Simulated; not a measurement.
One change: `CCC(C)(C)S` becomes `CC(C)([SiH3])S`.

PBE0-D4/def2-TZVP geometries, multiplicity 1. Each molecule was computed in one conformer, which needn't be the lowest.

```
                                          property  `CCC(C)(C)S`
             HOMO–LUMO gap (B3LYP/def2-TZVPP) / eV          6.81
           HOMO–LUMO gap (ωB97M-V/def2-TZVPP) / eV         11.24
                 HOMO energy (PBE/def2-TZVPP) / eV         -5.47
    size of the dipole moment (PBE/def2-TZVPP) / D          1.64
               HOMO–LUMO gap (PBE/def2-TZVPP) / eV          5.15
size of the dipole moment (ωB97M-V/def2-TZVPP) / D          1.63
```

Problem. What does the change do to each property? (Estimate.)

Solution. The calculation gave: 
```tsv
property	`CC(C)([SiH3])S`	shift
HOMO–LUMO gap (B3LYP/def2-TZVPP) / eV	6.52	-0.29
HOMO–LUMO gap (ωB97M-V/def2-TZVPP) / eV	11.01	-0.23
HOMO energy (PBE/def2-TZVPP) / eV	-5.63	-0.16
size of the dipole moment (PBE/def2-TZVPP) / D	1.72	0.08
HOMO–LUMO gap (PBE/def2-TZVPP) / eV	4.85	-0.30
size of the dipole moment (ωB97M-V/def2-TZVPP) / D	1.69	0.06
```

With PBE0 the HOMO falls by 0.17 eV and the LUMO falls by 0.50 eV, so the gap narrows by about 0.33 eV. PBE moves the HOMO by -0.16 eV and ωB97M-V by -0.16 eV. Dipoles are sizes alone; their direction can turn.

B3LYP here is the variant with VWN-RPA as its local correlation; programs differ in this.

Positive LUMOs are unbound, so they and the gaps depend on the basis.

Wall times of runs on species here (15 to 18 atoms): PBE0-D4/def2-TZVPP single point (2 runs), 3 to 4.2 s each; B97M-V/def2-TZVPP single point, 5.5 s; wB97M-V/def2-TZVPP single point (2 runs), 4.2 to 7.5 s each; PBE0-D4/def2-TZVP relaxation (2 runs), 8 to 15 s each. They ran on one NVIDIA H100 GPU, with 2 threads of AMD EPYC 7R13. The hosts and some GPUs were shared with other jobs. The program was a development build.
